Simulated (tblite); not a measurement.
A structure optimised at GFN2-xTB (Å):
```
atom  x, y, z in Å
C1     3.8551    0.5394   -0.9556
S2     2.5151    1.5196   -0.2209
C3     1.1691    0.3059   -0.4163
P4    -0.4679    1.0885    0.0186
C5    -0.1420    1.2954    1.8269
C6    -1.4724   -0.5029    0.0713
C7    -1.6895   -1.0319   -1.3434
C8    -2.8171   -0.2350    0.7395
H9     3.6163    0.3135   -1.9915
H10    4.7529    1.1459   -0.9055
H11    3.9917   -0.3757   -0.3853
H12    1.3838   -0.5594    0.2181
H13    1.1571    0.0072   -1.4659
H14    0.6974    1.9800    1.9385
H15   -1.0120    1.7402    2.3052
H16    0.0959    0.3440    2.3029
H17   -0.9181   -1.2475    0.6583
H18   -2.3120   -1.9254   -1.3212
H19   -0.7468   -1.2886   -1.8216
H20   -2.1899   -0.2801   -1.9508
H21   -3.4182   -1.1433    0.7558
H22   -3.3653    0.5276    0.1893
H23   -2.6879    0.1065    1.7638
```

Charge 0, singlet.

Q: Which heavy atoms are bonded, and with what formal order?

A: C1–S2 1.82 Å (single); S2–C3 1.82 Å (single); C3–P4 1.87 Å (single); P4–C5 1.85 Å (single); P4–C6 1.88 Å (single); C6–C7 1.53 Å (single); C6–C8 1.53 Å (single). Bonds to hydrogen (Å): C1–H9 1.09; C1–H10 1.08; C1–H11 1.09; C3–H12 1.09; C3–H13 1.09; C5–H14 1.09; C5–H15 1.09; C5–H16 1.09; C6–H17 1.10; C7–H18 1.09; C7–H19 1.09; C7–H20 1.09; C8–H21 1.09; C8–H22 1.09; C8–H23 1.09.

Q: Give the structure as a SMILES string.

A: `CSCP(C)C(C)C`, C6H15PS. Among its features: sulfide and phosphine.

Q: Name the point group.

A: C1 (no symmetry element, even within 0.4 Å).

Q: Classify the heavy atoms.

A: C1: S-methyl carbon; S2: sulfide sulfur; C3: sp3 carbon bound to sulfur; P4: phosphine phosphorus; C5: sp3 carbon bound to phosphorus; C6: sp3 carbon bound to phosphorus; C7/C8: methyl carbon.

Q: What is the arrangement about C3?

A: It has 4 neighbours (S2, P4, H12, H13) and is tetrahedral (angles from 107.1° to 111.6°).

Q: What is the arrangement about C7?

A: It has 4 neighbours (C6, H18, H19, H20) and is tetrahedral (angles from 108.1° to 111.5°).

The numbers are calculated, not measured.

The GFN2-xTB geometry optimisation behind this (23 atoms in its input) took 0.73 s of wall time on one thread of Arm Neoverse V1, with a peak memory of 0.18 GiB. The host was shared with other jobs, which can slow a run.
